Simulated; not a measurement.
Ionisation ladder of platinum, from Pt44+ to Pt65+. Each ion is in the ground configuration listed by NIST, and IE = E(next ion) - E(this ion). Calculated with a radial shooting solver on a logarithmic mesh with Libxc functionals: Dirac Kohn-Sham, PBE, spin-unpolarised, spherical densities, point nucleus; open shells are shared between the two j in proportion to 2j + 1.

| species | configuration | E (hartree) | IE, Delta-SCF (eV) | -e(HOMO) (eV) | HOMO | <r> HOMO (bohr) | IE, NIST (eV) | kind | error (eV) |
|---|---|---|---|---|---|---|---|---|---|
| Pt44+ | [Ar] 3d10 4s2 4p4 | -17143.7227 | 2337.9 | 2264.9 | 4p3/2 | 0.387 | 2291 | theory | +46.9 |
| Pt45+ | [Ar] 3d10 4s2 4p3 | -17057.8050 | 2398.4 | 2324.7 | 4p3/2 | 0.385 | 2350 | theory | +48.4 |
| Pt46+ | [Ar] 3d10 4s2 4p2 | -16969.6637 | 2459.1 | 2384.7 | 4p3/2 | 0.382 | 2536 | theory | -76.9 |
| Pt47+ | [Ar] 3d10 4s2 4p1 | -16879.2929 | 2519.9 | 2444.8 | 4p3/2 | 0.380 | 2603 | theory | -83.1 |
| Pt48+ | [Ar] 3d10 4s2 | -16786.6882 | 2777.8 | 2746.5 | 4s1/2 | 0.363 | 2762 | theory | +15.8 |
| Pt49+ | [Ar] 3d10 4s1 | -16684.6056 | 2840.9 | 2809.2 | 4s1/2 | 0.361 | 2828 | semi-emp. | +13.1 |
| Pt50+ | [Ar] 3d10 | -16580.2052 | 4745.5 | 4641.2 | 3d5/2 | 0.167 | 4715 | exp. | +30.5 |
| Pt51+ | [Ar] 3d9 | -16405.8096 | 4884.7 | 4779.0 | 3d5/2 | 0.165 | 4839 | theory | +45.7 |
| Pt52+ | [Ar] 3d8 | -16226.2986 | 5025.4 | 4918.3 | 3d5/2 | 0.164 | 4980 | theory | +45.4 |
| Pt53+ | [Ar] 3d7 | -16041.6178 | 5167.6 | 5059.1 | 3d5/2 | 0.163 | 5128 | theory | +39.6 |
| Pt54+ | [Ar] 3d6 | -15851.7137 | 5311.1 | 5201.2 | 3d5/2 | 0.162 | 5270 | theory | +41.1 |
| Pt55+ | [Ar] 3d5 | -15656.5336 | 5456.1 | 5344.8 | 3d5/2 | 0.161 | 5410 | theory | +46.1 |
| Pt56+ | [Ar] 3d4 | -15456.0257 | 5602.5 | 5489.8 | 3d5/2 | 0.159 | 5654 | theory | -51.5 |
| Pt57+ | [Ar] 3d3 | -15250.1393 | 5750.2 | 5636.2 | 3d5/2 | 0.158 | 5800 | theory | -49.8 |
| Pt58+ | [Ar] 3d2 | -15038.8249 | 5899.2 | 5783.8 | 3d5/2 | 0.157 | 5959 | theory | -59.8 |
| Pt59+ | [Ar] 3d1 | -14822.0348 | 6049.4 | 5932.7 | 3d5/2 | 0.156 | 6106 | theory | -56.6 |
| Pt60+ | [Ar] | -14599.7228 | 6682.4 | 6463.4 | 3p3/2 | 0.176 | 6517 | theory | +165.4 |
| Pt61+ | [Ne] 3s2 3p5 | -14354.1473 | 6817.5 | 6596.6 | 3p3/2 | 0.176 | 6646 | theory | +171.5 |
| Pt62+ | [Ne] 3s2 3p4 | -14103.6102 | 6952.9 | 6730.1 | 3p3/2 | 0.175 | 6787 | theory | +165.9 |
| Pt63+ | [Ne] 3s2 3p3 | -13848.0950 | 7088.7 | 6864.1 | 3p3/2 | 0.174 | 6918 | theory | +170.7 |
| Pt64+ | [Ne] 3s2 3p2 | -13587.5906 | 7224.5 | 6998.3 | 3p3/2 | 0.173 | 7512 | theory | -287.5 |
| Pt65+ | [Ne] 3s2 3p1 | -13322.0933 | 7360.2 | 7132.3 | 3p3/2 | 0.172 | 7660 | theory | -299.8 |

Reference values: NIST Atomic Spectra Database (exp. = measured, semi-emp. = semi-empirical, theory = theoretical value adopted there). Errors are taken from the NIST values before rounding. The ionisation energy per charge of the ion left behind rises most, in proportion, at Pt50+ ([Ar] 3d10), from 56.818 to 93.050 eV. Spin polarisation and multiplet splitting are left out, so open shells lie too high by an amount that depends on their filling. Sharing an open shell by 2j + 1 raises it above the true ground level by a part of the spin-orbit splitting, which enters the differences from NIST.

Beside tabulated values, note that spin-unpolarised runs miss the spin-polarisation part of the exchange energy of open shells.

Timing: 23 timed runs behind this took 0.05 to 0.11 s of wall time each (median 0.08 s), on one thread (processor not recorded).
